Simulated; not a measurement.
Reactions of C₄H₅Cl (`CC1=C(Cl)C1`).

Gas-phase electronic energies from the program, PBE0-D4/def2-TZVP geometries. CCSD(T)/CBS is the MP2 limit (def2-TZVPP, def2-QZVPP) plus CCSD(T) − MP2 in def2-TZVPP, frozen cores. This one scheme is used for every species, atoms too. DFT in def2-TZVPP. B3LYP here is the variant with VWN-RPA as its local correlation; programs differ in this. No spin–orbit coupling; open shells (•) take unrestricted orbitals. Spin–orbit coupling would lower the free atoms: a little for C, Cl. Bonds to Br are less sure, by a few kJ/mol each and by 10 to 20 or more in all where they break to atoms, as the def2 sets lack core-valence functions. Scalar relativity is left out up to krypton. Each species was taken in one conformer, which may not be the lowest.

```csv
reaction,CCSD(T)/CBS(def2) (eV)
`CC1=C(Cl)C1` → `C#CCCCl`,?
`CC1=C(Cl)C1` + HBr → `ClC1=C(Br)C1` + CH₄,?
`CC1=C(Cl)C1` + HCl → `ClC1=C(Cl)C1` + CH₄,0.43
`CC1=C(Cl)C1` + H–F → `CC1=C(F)C1` + HCl,0.43
`CC1=C(Cl)C1` → `CC=C=CCl`,-0.73
`CC1=C(Cl)C1` + H₂O → `CC1=C(O)C1` + HCl,?
`CC1=C(Cl)C1` → `CC1(Cl)C=C1`,-0.15
`CC1=C(Cl)C1` → `C=C=CCCl`,-0.77
`CC1=C(Cl)C1` → 4 C• + Cl• + 5 H•,41.53
```

**Question.** Fill in the missing values. (Estimate.)

**Answer.** The program gave: `CC1=C(Cl)C1` → `C#CCCCl`: -0.78 eV; `CC1=C(Cl)C1` + HBr → `ClC1=C(Br)C1` + CH₄: +0.33 eV; `CC1=C(Cl)C1` + H₂O → `CC1=C(O)C1` + HCl: +0.17 eV.

Largest T1 diagnostic: 0.011, for `CC=C=CCl`.

Wall times of runs on species here (2 to 11 atoms): CCSD(T)/def2-QZVPP single point (5 runs), 0.75 to 6.5 s each on 2 threads; CCSD(T)/def2-TZVPP single point (14 runs), 0.25 s to 2.7 min each on 2 to 4 threads. They ran on various AMD EPYC and Arm Neoverse processors (where recorded). Some hosts were shared, and the program was a development build.
